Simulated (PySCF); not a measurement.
## Spin states of RaBr

Unrestricted PBE0; PySCF, spin-free X2C with a Gaussian nucleus, basis sets Ra cc-pVTZ-X2C, Br cc-pVTZ-DK. Outer shells of the fragments: Ra 7s2; Br 3d10 4s2 4p5.

Followed along the bond (rough minima from three points):

```csv
2Ms+1,unpaired,⟨S²⟩ at the start,R at minimum (Å),Te (eV)
2,σ ↑,0.75,2.96,0.00
2,δ ↑,0.75,2.97,1.47
4,"σ ↑, π ↑, δ ↑",3.75,none in the scan,≤ 5.35
```

Solutions found at the starting distance of 2.985 Å, counted from the lowest of them; the search is not exhaustive and high or unbound solutions are not listed, so other states can lie among these:

```tsv
2Ms+1	unpaired	term	E (eV)	⟨S²⟩	⟨Lz²⟩	μ (D)
2	σ ↑	²Σ⁺	0.00	0.75	0.09	-6.26
2	δ ↑	²Δ	1.47	0.75	4.09	-8.38
2	π ↑	²Π	1.47	0.75	1.09	-3.68
4	σ ↑, π ↑, δ ↑	mixed	5.63	3.75	4.92	1.69
4	σ ↑, π ↑, δ ↑	mixed	5.64	3.75	5.10	1.47
4	σ ↑, π ↑↑	mixed	5.74	3.75	2.10	2.86
4	σ ↑, π ↑↑	mixed	5.83	3.75	2.11	5.13
4	σ ↑↑, π ↑	⁴Π	5.85	3.75	1.12	6.37
```

A term symbol is given only where ⟨S²⟩ and ⟨Lz²⟩ are close to those of a pure state; real π, δ and φ orbitals otherwise mix terms. A positive dipole means Ra(−)Br(+).

These are scalar-relativistic numbers at best; spin–orbit coupling would shift them, the dissociation energy most. Counting both spins, an empty level lies below a filled one in some of these solutions, because spin and occupation are held.

Timing: the PySCF run behind this (2 atoms in its input) took 2.4 min (wall time) on 2 threads of Intel Xeon Platinum 8488C (Sapphire Rapids). The host was shared, so the time is rough.
